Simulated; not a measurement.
Reactions of AlH5SeSi, SMILES `[AlH2][Se][SiH3]`.

Computed with an electronic-structure code on PBE0-D4/def2-TZVP structures; ΔE is electronic, products minus reactants. CCSD(T)/CBS is the MP2 limit (def2-TZVPP, def2-QZVPP) plus CCSD(T) − MP2 in def2-TZVPP, frozen cores. This one scheme is used for every species, atoms too. Double bonds are as drawn, so ΔE can hold a change between cis and trans. DFT in def2-TZVPP. Open shells (•) are unrestricted, without spin–orbit coupling. Spin–orbit coupling would lower the free atoms: a little for Al, Si; clearly for Se. For Se outer-core shells are correlated without core-valence functions, so the limit isn't a true one: a few kJ/mol of doubt a bond, and 10 to 20 or more in all where bonds break to atoms. Scalar relativity is left out up to krypton. One conformer a species, not always the lowest. Close contacts that the SMILES don't draw, and that count in the energies: Al···F 2.01 Å in `FC[Se][AlH2]`.

```json
{"reaction": "`[AlH2][Se][SiH3]` + H₂ → `[SiH3][SeH]` + `[AlH3]`", "CCSD(T)/CBS(def2) (kcal/mol)": "28.8"}
{"reaction": "`[AlH2][Se][SiH3]` + `B/C=C/O` → `B/C=C/O[SiH3]` + `[AlH2][SeH]`", "CCSD(T)/CBS(def2) (kcal/mol)": "?"}
{"reaction": "`[AlH2][Se][SiH3]` + `CC(C)S` → `CC(C)S[SiH3]` + `[AlH2][SeH]`", "CCSD(T)/CBS(def2) (kcal/mol)": "2.4"}
{"reaction": "`[AlH2][Se][SiH3]` + CH₃NH₂ → `NC[Se][SiH3]` + `[AlH3]`", "CCSD(T)/CBS(def2) (kcal/mol)": "41.4"}
{"reaction": "`[AlH2][Se][SiH3]` + `CF` → `FC[Se][AlH2]` + SiH₄", "CCSD(T)/CBS(def2) (kcal/mol)": "?"}
{"reaction": "`[AlH2][Se][SiH3]` + `C[Si](O)(F)Cl` → `C[Si](F)(Cl)[O][AlH2]` + `[SiH3][SeH]`", "CCSD(T)/CBS(def2) (kcal/mol)": "-7.5"}
{"reaction": "`[AlH2][Se][SiH3]` → `[AlH2][SeH]` + `[SiH2]`", "CCSD(T)/CBS(def2) (kcal/mol)": "?"}
{"reaction": "`[AlH2][Se][SiH3]` → Al• + 5 H• + Se• + Si•", "CCSD(T)/CBS(def2) (kcal/mol)": "524.9"}
{"reaction": "`[AlH2][Se][SiH3]` + `O[SiH3]` → `O[SiH2][Se][SiH3]` + `[AlH3]`", "CCSD(T)/CBS(def2) (kcal/mol)": "14.4"}
{"reaction": "`[AlH2][Se][SiH3]` + `F[SiH2]F` → `F[SiH](F)[AlH2]` + `[SiH3][SeH]`", "CCSD(T)/CBS(def2) (kcal/mol)": "36.8"}
```

(1) Fill in the missing values. (An estimate is asked.)

Largest T1 diagnostic: 0.018, for Al•.

Results:

(1) Computed: `[AlH2][Se][SiH3]` + `B/C=C/O` → `B/C=C/O[SiH3]` + `[AlH2][SeH]`: -1.5 kcal/mol; `[AlH2][Se][SiH3]` + `CF` → `FC[Se][AlH2]` + SiH₄: +25.3 kcal/mol; `[AlH2][Se][SiH3]` → `[AlH2][SeH]` + `[SiH2]`: +72.1 kcal/mol.

Wall-clock times of runs on species here (2 to 15 atoms): PBE0-D4/def2-TZVPP single point (21 runs), 0.05 to 7.5 s each on 2 to 4 threads, plus one NVIDIA H100 GPU for one of the runs; PBE0-D4/def2-TZVP relaxation (20 runs), 0.15 s to 4.6 min each on 2 to 4 threads, plus one NVIDIA H100 GPU for one of the runs; CCSD(T)/def2-TZVPP single point (21 runs), 0.1 s to 7 min each on 2 to 4 threads, plus one NVIDIA H100 GPU for 2 of the runs; PBE0-D4/def2-TZVP vibrational analysis (15 runs), 0.15 s to 3.3 min each on 2 to 4 threads. They ran on various AMD EPYC, Arm Neoverse and Intel Xeon processors (where recorded). Some hosts and some GPUs were shared with other jobs. The program was a development build.
